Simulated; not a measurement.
The numbers below are computed, except where a source is named.
Species: Po38+. Configuration: [Kr] 4d10 (the NIST ground configuration).

Code: a radial shooting solver on a logarithmic mesh with Libxc functionals. Model: scalar-relativistic Kohn-Sham, PBEsol, spin-polarised, spherical densities, finite nucleus; Fermi nuclear charge, rms radius 5.5628 fm.

Energy parts (hartree):
part                       energy
total                 -21347.5845
kinetic                24393.7260
electron-nucleus      -50637.2519
Hartree                 5228.3123
exchange-correlation    -332.3709

Orbitals (lengths in bohr, moments of r in powers of bohr; <r^-3> diverges for s and p1/2; r(90%) holds 90 % of the orbital's charge):
\begin{tabular}{lrrrr}
orbital & occ. & eigenvalue (hartree) & r(90%) & <r^-3> \\ \hline
1s & 2 & -3482.096 & 0.0285 & - \\
2s & 2 & -676.1817 & 0.102 & - \\
2p & 6 & -585.5922 & 0.0975 & 32530 \\
3s & 2 & -207.8030 & 0.246 & - \\
3p & 6 & -181.9302 & 0.254 & 7726 \\
3d & 10 & -156.5445 & 0.238 & 921.4 \\
4s & 2 & -87.09707 & 0.494 & - \\
4p & 6 & -77.89196 & 0.520 & 2332 \\
4d & 10 & -67.99616 & 0.534 & 267.8 \\
\end{tabular}

The highest occupied level is 4d at -1850.3 eV. The density falls to 0.001 e/bohr^3 at r = 1.03 bohr. The electron density at the nucleus is 3.482e+06 e/bohr^3 (large components only).

Cost: the run behind this took 0.19 s of wall time on one thread (processor not recorded).
